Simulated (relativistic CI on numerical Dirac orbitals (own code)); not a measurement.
Radial Dirac CI calculation of Ds I.

Command:

```sh
python run_levels.py task.json out
```

Input:

```
atom Ds  Z=110  charge=0  electrons=110
nucleus A=282  rms_radius_fm=6.0522
hamiltonian dirac-coulomb  breit=on  qed=off  c_scale=1
orbitals kli  potential=per-configuration
slater_scale 1
correlation none
mixing on
grid step=0.0125 r_max=323.6
scf mixing=0.4 start=green max_iterations=20 tolerance=2e-08 node_fill=0.05
configurations
  [Rn] 5f14 6d9 7s
end
```

Output:

```
SCF 1: [Rn] 5f14 6d9 7s
 iter      energy (Ha)   residual   last orbital (Ha)
    1    -45001.986761   2.73e+00     -0.74548
    2    -45031.317676   1.25e+00     -0.37930
    3    -45035.033716   6.12e-01     -0.40805
    4    -45036.186929   6.27e-02     -0.44066
    5    -45036.206342   1.64e-02     -0.43353
    6    -45036.211303   6.73e-03     -0.43896
    7    -45036.211578   8.33e-04     -0.43893
    8    -45036.211625   3.94e-04     -0.43869
    9    -45036.211588   1.13e-05     -0.43860
   10    -45036.211588   8.50e-07     -0.43861
   11    -45036.211588   4.60e-07     -0.43861
   12    -45036.211588   1.74e-08     -0.43861
orbital energies (Ha): 5f5/2 -2.2651  5f7/2 -2.0716  6s -4.4370  6p1/2 -3.1421  6p3/2 -1.8108  6d3/2 -0.4147  6d5/2 -0.3266  7s -0.4386
configuration averages (Ha): Dirac-Coulomb, Breit, QED
  6d9 7s                      -45036.211588   74.127517    0.000000
levels: no., configuration, term, J, E (cm-1), weight
   1 6d9 7s                 3D   3                0.0  1.00
   2 6d9 7s                 3D   2             5392.4  0.76
   3 6d9 7s                 3D   1            16066.0  1.00
   4 6d9 7s                 1D   2            22987.4  0.76
lowest total energy -44962.127378 Ha
end: converged
```

Against the reference input this run has: iteration limit 20, QED terms off. The reference run ends at -44908.919915 Ha with Breit and QED terms.

With so few configurations and no correlation, terms lie too far apart (by 10 to 50 % or more near neutrality), their order can be wrong, and levels of other configurations are missing. Terms and fine structure of an open d or f shell near neutrality can be off by tens of per cent either way.
